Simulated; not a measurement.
Reactions of CH$_{5}$AlS (`C[S][AlH2]`).

Calculated with an electronic-structure code (gas phase, PBE0-D4/def2-TZVP geometries, no zero-point term in ΔE). CCSD(T)/CBS is the MP2 limit (def2-TZVPP, def2-QZVPP) plus CCSD(T) − MP2 in def2-TZVPP, frozen cores. This one scheme is used for every species. Functionals use def2-TZVPP. Elements past krypton have def2 core potentials. For Cd, Ge, In outer-core shells are correlated without core-valence functions, which leaves a few kJ/mol of doubt a bond. Scalar relativity is left out up to krypton. Each species was taken in one conformer, which may not be the lowest. Close contacts that the SMILES don't draw, and that count in the energies: Cl···Al 2.50 Å in `[CH3][Al]([CH3])[CH2]Cl`; Cl···Al 2.50 Å in `[CH3][Al]([AlH2])[CH2]Cl`.

```json
{"reaction": "`C[S][AlH2]` + `[CH3][Al]([CH3])[CH2]Cl` → `[CH3][Al]([AlH2])[CH2]Cl` + `CSC`", "PBE-D4 (kJ/mol)": "149"}
{"reaction": "`C[S][AlH2]` + `[SH][Cd][Cl]` → `C[S][Cd][Cl]` + `[AlH2][SH]`", "PBE-D4 (kJ/mol)": "4"}
{"reaction": "`C[S][AlH2]` + `N[SiH3]` → `[AlH2][NH][SiH3]` + CH₃SH", "PBE-D4 (kJ/mol)": "12"}
{"reaction": "`C[S][AlH2]` + `C=C=C[SiH3]` → `C=C=C[SiH2]C` + `[AlH2][SH]`", "PBE-D4 (kJ/mol)": "-62"}
{"reaction": "`C[S][AlH2]` + `C=C=C=N` → `C=C=C=[N][AlH2]` + CH₃SH", "PBE-D4 (kJ/mol)": "3"}
{"reaction": "`C[S][AlH2]` + `C1N[SiH2]1` → `[AlH2][N]1C[SiH2]1` + CH₃SH", "PBE-D4 (kJ/mol)": "6"}
{"reaction": "`C[S][AlH2]` + `C=C[O][InH2]` → `C[S][AlH][O][InH2]` + `C=C`", "PBE-D4 (kJ/mol)": "-176"}
{"reaction": "`C[S][AlH2]` + `N[SiH2][GeH3]` → `[AlH2][NH][SiH2][GeH3]` + CH₃SH", "PBE-D4 (kJ/mol)": "11"}
```

Q: Give the CCSD(T)/CBS values in the same order. (Best estimate.)

A: The calculation gave: 160, 5, 5, -66, 1, -2, -207, 4 kJ/mol.

Largest T1 diagnostic: 0.017, for `C=C[O][InH2]`.

Wall times of runs on species here (4 to 13 atoms): PBE-D4/def2-TZVPP single point (21 runs), 0.4 to 5.5 s each on 2 to 4 threads; PBE0-D4/def2-TZVP vibrational analysis (18 runs), 7.5 s to 3.4 min each on 2 to 4 threads, plus one NVIDIA H100 GPU for one of the runs. They ran on various AMD EPYC, Arm Neoverse and Intel Xeon processors (where recorded). Some hosts and some GPUs were shared with other jobs. The program was a development build.
